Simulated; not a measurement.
Program: an electronic-structure code.

Input file:

```yaml
crystal:
  periodic: [false, false, false]
  atoms:
    - { symbol: F, position_ang: [1.285606, -1.18541, -1.286599] }
    - { symbol: B, position_ang: [0.520991, -0.387443, -0.540718] }
    - { symbol: Al, position_ang: [0.476717, 1.74508, -1.035634] }
    - { symbol: Si, position_ang: [-0.550013, -1.205862, 1.006565] }
    - { symbol: H, position_ang: [1.33133, 2.343638, -2.238375] }
    - { symbol: H, position_ang: [-0.426147, 2.740588, -0.182561] }
    - { symbol: H, position_ang: [-2.002518, -0.909831, 0.783498] }
    - { symbol: H, position_ang: [-0.388, -2.679521, 1.202608] }
    - { symbol: H, position_ang: [-0.159665, -0.507739, 2.274217] }
basis:
  gaussian: { orbitals: def2-SVP }
hamiltonian:
  xc: b3lyp
  dispersion: d4
neb:
  order_check: false
  images: 5
  f_tol: 0.5
  max_iterations: 8
  initial_path: idpp
  final_atoms:
    - { symbol: F, position_ang: [0.24964297, -1.12449607, -1.84080818] }
    - { symbol: B, position_ang: [0.13474223, -0.3661159, -0.75066225] }
    - { symbol: Al, position_ang: [0.77664835, 1.72368882, -0.87517756] }
    - { symbol: Si, position_ang: [-0.62970016, -1.19833703, 0.96192429] }
    - { symbol: H, position_ang: [1.39677393, 2.33459124, -2.20801958] }
    - { symbol: H, position_ang: [0.62269322, 2.67326443, 0.39323264] }
    - { symbol: H, position_ang: [-1.01597615, -2.6396705, 0.87026429] }
    - { symbol: H, position_ang: [0.38514309, -1.04336308, 2.05401088] }
```

Run as:

```bash
$ dft run input.yaml --threads 1 --pin off --max-ram 2048MiB --backend cpu --events-out ev --progress --plain --runs-dir out
```

**Question.** Does this input run?

**Answer.** The program refused the input.

```
Error: invalid value for `neb.final_atoms`: lists 8 atoms but crystal.atoms has 9 — the final endpoint must contain the same atoms in the same order
```

Time and hardware: the B3LYP-D4/def2-SVP path search behind this (9 atoms in its input) lasted 0.04 s of wall time on one thread of Intel Xeon at 2.7 GHz. The host was shared, and the program was a development build.
